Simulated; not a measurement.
Geometry (Å), basis def2-TZVP:
```xyz
3

Te     0.01009    -0.00337     0.56905
Cl     1.11315     1.34634    -0.88238
Cl    -1.14400    -1.33604    -0.85824
```

Output of a run of the program:

```
Functional definition: PBE0
integrals: 0.05 GiB planned
974 factors; their error is unknown
mean field: 0.66 GiB planned
mean field evaluation 1: about -32319.8844 eV, gradient 2.6e1 eV
mean field evaluation 2: about -32310.6373 eV, gradient 5.0e1 eV
mean field evaluation 4: about -32323.5741 eV, gradient 2.0e0 eV
mean field evaluation 8: about -32323.8226 eV, gradient 1.4e-1 eV
mean field evaluation 16: about -32323.8227 eV, gradient 9.6e-5 eV
mean field -32323.82274365 eV, -1187.8785759550 hartree, gradient 2.2e-5 eV, S^2 0.753799; 0 other end points of the search recorded, 0 dependent functions left out
reference -32323.82276886 eV, -1187.8785768815 hartree; 29, 28 occupied and 95, 96 virtual orbitals, 974 factors
Total energy: -32323.82276886 eV, -1187.8785768815 hartree
```

Problem. Write an input that produces this run.

Solution. This is not unique; one that fits is 
Input:
```yaml
crystal:
  periodic: [false, false, false]
  atoms:
    - {symbol: Te, position_ang: [0.01008701, -0.00336751, 0.56904824]}
    - {symbol: Cl, position_ang: [1.11314988, 1.34634042, -0.88237747]}
    - {symbol: Cl, position_ang: [-1.14400425, -1.33603980, -0.85824068]}
basis:
  gaussian:
    orbitals: def2-TZVP
hamiltonian:
  xc: {name: PBE0}
total_charge: 1
magnetization: {spin_polarized: true, initial_magnetization: 1}
```
